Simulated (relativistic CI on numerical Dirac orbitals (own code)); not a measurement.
Electric-dipole lines of Rg33+

Method of calculation: Dirac-Coulomb-Breit CI, orbitals from a KLI potential per configuration, QED by a radiative potential, unscaled Slater integrals (own radial code, finite nucleus).

Configurations in the expansion (outside the closed core [Kr] 4d10 4f14): 5s²5p⁶5d¹⁰, 5s²5p⁶5d⁹5f, 5s²5p⁶5d⁹6s, 5s²5p⁶5d⁹5g, 5s²5p⁵5d¹⁰5f, 5s²5p⁶5d⁹6p, 5s²5p⁵5d¹⁰5g, 5s5p⁶5d¹⁰5f, 5s²5p⁶5d⁹6d, 5s²5p⁵5d¹⁰6s, 5s5p⁶5d¹⁰5g, 5s²5p⁶5d⁹6f, 5s²5p⁶5d⁹7s, 5s²5p⁵5d¹⁰6p, 5s²5p⁶5d⁹7p, 5s²5p⁶5d⁹6g, 5p⁶5d¹⁰5f², 5p⁶5d⁹5f³, 5p⁶5d⁹5f²6s, 5p⁶5d⁹5f²5g, 5p⁵5d¹⁰5f³, 5p⁶5d⁹5f²6p, 5p⁵5d¹⁰5f²5g. Double excitations out of closed p, d and f shells are left out; levels of such configurations are missing from the list, as are those of other unlisted configurations, and high levels can miss mixing partners. These lack a partner that the ground configuration has and come out too high: 5s²5p⁶5d⁹6d, 5s²5p⁵5d¹⁰6s, 5s²5p⁶5d⁹6f, 5s²5p⁶5d⁹7s, 5s²5p⁵5d¹⁰6p.

| λ vac (Å) | Lower | Upper | A (s⁻¹) | log gf | S velocity/length |
| --- | --- | --- | --- | --- | --- |
| 28.035 | 5s²5p⁶5d¹⁰ ¹S0 [1] | 5s²5p⁵5d¹⁰6s ¹P°1 [60] | 4.03e+12 | 0.15 | 0.80 |
| 31.168 | 5s²5p⁶5d⁹5f ³H°5 [20] | 5s²5p⁵5d¹⁰5f ³G4 [135] | 5.47e+12 | 0.86 | 0.98 |
| 31.171 | 5s²5p⁶5d⁹5f ³H°4 [16] | 5s²5p⁵5d¹⁰5f ³G3 [129] | 5.69e+12 | 0.76 | 0.99 |
| 33.692 | 5s²5p⁶5d¹⁰ ¹S0 [1] | 5s²5p⁶5d⁹6p ¹P°1 [32] | 2.61e+12 | 0.12 | 0.91 |
| 39.037 | 5s²5p⁶5d¹⁰ ¹S0 [1] | 5s²5p⁶5d⁹6p ³D°1 [29] | 2.94e+12 | 0.30 | 0.81 |
| 46.190 | 5s²5p⁶5d¹⁰ ¹S0 [1] | 5s²5p⁶5d⁹5f ¹P°1 [25] | 1.08e+13 | 1.01 | 0.65 |
| 50.281 | 5s²5p⁶5d⁹5f ³H°5 [4] | 5s²5p⁶5d⁹6d ³G4 [61] | 5.25e+11 | 0.25 | 0.90 |
| 53.843 | 5s²5p⁶5d⁹5f ³P°0 [2] | 5s²5p⁶5d⁹5g ³D1 [51] | 1.29e+12 | 0.23 | 0.79 |
| 54.352 | 5s²5p⁶5d⁹5f ³P°1 [3] | 5s²5p⁶5d⁹5g ³F2 [53] | 9.00e+11 | 0.30 | 0.81 |
| 54.472 | 5s²5p⁶5d⁹5f ³P°1 [3] | 5s²5p⁶5d⁹5g ³D1 [51] | 1.72e+12 | 0.36 | 0.80 |
| 55.245 | 5s²5p⁶5d⁹5f ³D°2 [5] | 5s²5p⁶5d⁹5g ³F2 [53] | 1.28e+12 | 0.47 | 0.81 |
| 55.364 | 5s²5p⁶5d⁹5f ³D°2 [5] | 5s²5p⁶5d⁹5g ³G3 [52] | 9.30e+11 | 0.48 | 0.86 |
| 55.922 | 5s²5p⁶5d⁹5f ³F°3 [6] | 5s²5p⁶5d⁹5g ³G3 [52] | 1.11e+12 | 0.56 | 0.82 |
| 56.009 | 5s²5p⁶5d⁹5f ¹D°2 [9] | 5s²5p⁵5d¹⁰5f ¹D2 [57] | 1.08e+12 | 0.40 | 0.81 |
| 56.045 | 5s²5p⁶5d⁹5f ³G°4 [7] | 5s²5p⁶5d⁹5g ³G3 [52] | 6.52e+11 | 0.33 | 0.87 |
| 56.069 | 5s²5p⁶5d⁹5f ¹D°2 [9] | 5s²5p⁵5d¹⁰5f ³D3 [56] | 1.35e+12 | 0.65 | 0.81 |
| 56.138 | 5s²5p⁶5d⁹5f ³F°3 [6] | 5s²5p⁶5d⁹5g ³G4 [50] | 8.80e+11 | 0.57 | 0.91 |
| 56.262 | 5s²5p⁶5d⁹5f ³G°4 [7] | 5s²5p⁶5d⁹5g ³G4 [50] | 6.12e+11 | 0.42 | 0.82 |
| 56.534 | 5s²5p⁶5d⁹5f ³H°6 [8] | 5s²5p⁶5d⁹5g ³G5 [54] | 6.30e+11 | 0.52 | 0.91 |
| 56.915 | 5s²5p⁶5d⁹5f ³G°4 [7] | 5s²5p⁶5d⁹5g ¹H5 [47] | 1.14e+12 | 0.78 | 0.96 |
| 56.925 | 5s²5p⁶5d⁹5f ³H°4 [16] | 5s²5p⁶5d⁹5g ³I5 [65] | 1.48e+12 | 0.90 | 0.98 |
| 56.956 | 5s²5p⁶5d⁹5f ³F°4 [10] | 5s²5p⁵5d¹⁰5f ³F4 [55] | 9.95e+11 | 0.64 | 0.81 |
| 57.044 | 5s²5p⁶5d⁹5f ³H°5 [4] | 5s²5p⁶5d⁹5g ³I6 [46] | 1.44e+12 | 0.96 | 1.00 |
| 57.050 | 5s²5p⁶5d⁹5f ³G°3 [18] | 5s²5p⁶5d⁹5g ³H4 [69] | 1.03e+12 | 0.66 | 0.94 |
| 57.357 | 5s²5p⁶5d⁹5f ³G°5 [11] | 5s²5p⁵5d¹⁰5f ³F4 [55] | 7.35e+11 | 0.51 | 0.89 |
| 57.507 | 5s²5p⁶5d⁹5f ³D°3 [12] | 5s²5p⁵5d¹⁰5f ³D3 [56] | 1.07e+12 | 0.57 | 0.84 |
| 57.612 | 5s²5p⁶5d⁹5f ³D°3 [12] | 5s²5p⁵5d¹⁰5f ³F4 [55] | 9.34e+11 | 0.62 | 0.85 |
| 57.614 | 5s²5p⁶5d⁹5f ³F°4 [10] | 5s²5p⁶5d⁹5g ³G5 [54] | 9.53e+11 | 0.72 | 0.87 |
| 58.024 | 5s²5p⁶5d⁹5f ³G°5 [11] | 5s²5p⁶5d⁹5g ³G5 [54] | 6.00e+11 | 0.52 | 0.82 |
| 58.534 | 5s²5p⁶5d⁹6s ³D3 [14] | 5s²5p⁵5d¹⁰6s ³P°2 [58] | 1.78e+12 | 0.66 | 0.85 |
| 58.587 | 5s²5p⁶5d⁹6p ³F°4 [30] | 5s²5p⁵5d¹⁰6p ³D3 [102] | 1.60e+12 | 0.76 | 0.77 |
| 58.663 | 5s²5p⁶5d⁹5g ³I7 [44] | 5s²5p⁵5d¹⁰5g ³H°6 [122] | 1.37e+12 | 0.96 | 0.76 |
| 58.868 | 5s²5p⁶5d⁹5f ³G°4 [22] | 5s²5p⁶5d⁹5g ³H5 [70] | 1.35e+12 | 0.89 | 0.92 |
| 58.945 | 5s²5p⁶5d⁹5f ³H°6 [8] | 5s²5p⁶5d⁹5g ³I7 [44] | 1.37e+12 | 1.03 | 1.00 |
| 59.077 | 5s²5p⁶5d⁹5f ³G°5 [11] | 5s²5p⁶5d⁹5g ³H6 [48] | 1.26e+12 | 0.93 | 0.96 |
| 59.078 | 5s²5p⁶5d⁹5f ³F°3 [21] | 5s²5p⁶5d⁹5g ³G4 [68] | 1.01e+12 | 0.68 | 0.90 |
| 59.083 | 5s²5p⁶5d⁹5f ³H°5 [20] | 5s²5p⁶5d⁹5g ³I6 [66] | 1.39e+12 | 0.98 | 0.97 |
| 59.479 | 5s²5p⁶5d⁹5f ³H°5 [4] | 5s²5p⁵5d¹⁰5f ³G4 [41] | 9.08e+11 | 0.64 | 0.96 |
| 60.251 | 5s²5p⁶5d⁹5f ³H°6 [8] | 5s²5p⁵5d¹⁰5f ³G5 [43] | 6.63e+11 | 0.60 | 1.00 |
| 75.398 | 5s²5p⁶5d⁹6p ³F°2 [28] | 5s²5p⁶5d⁹6d ³G3 [79] | 9.47e+11 | 0.75 | 0.98 |
| 75.687 | 5s²5p⁶5d⁹6p ³F°3 [27] | 5s²5p⁶5d⁹6d ³G4 [61] | 9.43e+11 | 0.86 | 0.98 |
| 89.279 | 5s²5p⁶5d⁹6s ³D3 [14] | 5s²5p⁶5d⁹6p ³F°4 [30] | 5.41e+11 | 0.76 | 1.04 |
| 126.47 | 5s²5p⁶5d⁹6d ³G5 [73] | 5s²5p⁶5d⁹6f ³H°6 [96] | 4.00e+11 | 1.10 | 0.97 |
| 134.87 | 5s²5p⁶5d⁹6f ³H°6 [96] | 5s²5p⁶5d⁹6g ³I7 [139] | 3.92e+11 | 1.20 | 0.99 |
| 135.63 | 5s²5p⁶5d⁹6p ³F°4 [30] | 5s²5p⁶5d⁹6d ³G5 [73] | 2.65e+11 | 0.90 | 0.97 |

Terms are leading LS components. Brackets give the number of a level in order of energy, since labels repeat. The list gives strong lines, with weight on those to low levels, among the lowest 177 of 4108 levels, so that lines to higher ones, which can be the strongest, are missing. Levels whose partners in the same complex of configurations lie outside the list can be far off, and so can their lines. Rates are taken at the computed energies, electric ones in the length gauge. A velocity-to-length ratio far from 1 marks an uncertain rate.

At this charge energies of transitions that change n are usually good to better than 1 %, and those within a shell (Δn = 0) to a few per cent.

LS names give the leading component of a level, which can be under half, so a name can repeat, a term be missing and a line seem to break the LS rules.

Cost: the calculation behind this took 6.2 s (wall time) on one thread of Intel Xeon Platinum 8375C (Ice Lake). The host was shared with other jobs.
